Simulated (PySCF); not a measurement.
Compound: C₁₀H₁₈.
Numbering: `[CH3:1][CH2:2][CH2:3][C@H:4]1[CH2:5][CH2:6][C:7]2([CH2:8][CH2:9]2)[CH2:10]1` (hydrogens: H11, H12, H13 on C1; H14, H15 on C2; H16, H17 on C3; H18 on C4; H19, H20 on C5; H21, H22 on C6; H23, H24 on C8; H25, H26 on C9; H27, H28 on C10)

Computed, not measured: PBE0-D3(BJ)/def2-SVP geometry optimisation, gas phase (PySCF).

**Question.** What internal coordinates does the optimisation give?

**Answer.** 
```csv
bond,length (pm)
C1–C2,152.0
C2–C3,152.3
C3–C4,152.1
C4–C5,153.0
C5–C6,152.7
C6–C7,153.0
C7–C8,150.1
C8–C9,150.0
C7–C10,152.9
C4–C10,153.4
C7–C9,150.0
"C1–H11, C1–H12, C1–H13",110.2
C2–H14,110.5
C2–H15,110.4
C3–H16,110.5
C3–H17,110.6
C4–H18,110.7
C5–H19,110.5
C5–H20,110.1
C6–H21,110.1
C6–H22,110.3
C8–H23,109.4
C8–H24,109.4
C9–H25,109.4
C9–H26,109.4
C10–H27,110.5
C10–H28,110.1
```

Bonds in one row agree within 1 pm and their mean is given. A selection of angles:
```csv
angle,degrees
C2–C1–H11,111.8
H11–C1–H12,107.5
C1–C2–C3,113.3
C1–C2–H14,109.7
C1–C2–H15,109.4
C3–C2–H14,109.0
C3–C2–H15,109.5
H14–C2–H15,105.7
C2–C3–C4,114.5
C2–C3–H16,109.1
C2–C3–H17,109.3
C4–C3–H16,109.0
C4–C3–H17,108.8
H16–C3–H17,105.7
C3–C4–C5,114.6
C3–C4–C10,115.2
C3–C4–H18,108.4
C5–C4–C10,102.5
C5–C4–H18,107.6
C10–C4–H18,108.1
C4–C5–C6,103.8
C4–C5–H19,109.0
C4–C5–H20,113.0
C6–C5–H19,110.3
C6–C5–H20,113.4
H19–C5–H20,107.2
C5–C6–C7,104.2
C5–C6–H21,113.3
C5–C6–H22,109.7
C7–C6–H21,112.6
C7–C6–H22,109.9
H21–C6–H22,107.1
C6–C7–C8,121.3
C6–C7–C10,107.4
C6–C7–C9,120.4
C8–C7–C10,120.3
C8–C7–C9,60.0
C9–C7–C10,121.5
C7–C8–C9,60.0
C7–C8–H23,117.8
C7–C8–H24,118.1
C9–C8–H23,118.1
C9–C8–H24,118.2
H23–C8–H24,114.2
```

Dihedral angles: C1–C2–C3–C4 -179° (antiperiplanar); C2–C3–C4–C5 178° (antiperiplanar); C3–C4–C5–C6 167° (antiperiplanar); C4–C5–C6–C7 -34° (synclinal); C5–C6–C7–C8 -130° (anticlinal); C6–C7–C8–C9 -109° (anticlinal); C6–C7–C10–C4 12° (synperiplanar); C3–C4–C10–C7 -158° (antiperiplanar); C6–C7–C9–C8 111° (anticlinal).

The 5-membered ring C4–C5–C6–C7–C10 has internal angles of 102.5° to 107.4°; it is puckered, 0.18 Å rms from its mean plane, widest ring torsion 42°. All internal angles of the 3-membered ring C7–C8–C9 are 60.0°. Of the pairs four or more bonds apart, C10···H15 is among the closest relative to their van der Waals radii: 2.82 Å, 97 % of the sum of Bondi's values. The 11 C–C bonds span 1.500 Å (C7–C9, drawn single) to 1.534 Å (C4–C10, drawn single), a spread of 0.034 Å.

Point group: C1 (no symmetry element, even within 0.4 Å). PBE0-D3(BJ)/def2-SVP frequencies: not computed here. One conformer, not necessarily the lowest.

Cost: about 5 min of CPU time on one thread; the machine was shared, so the figure is rough. This is the geometry optimisation.
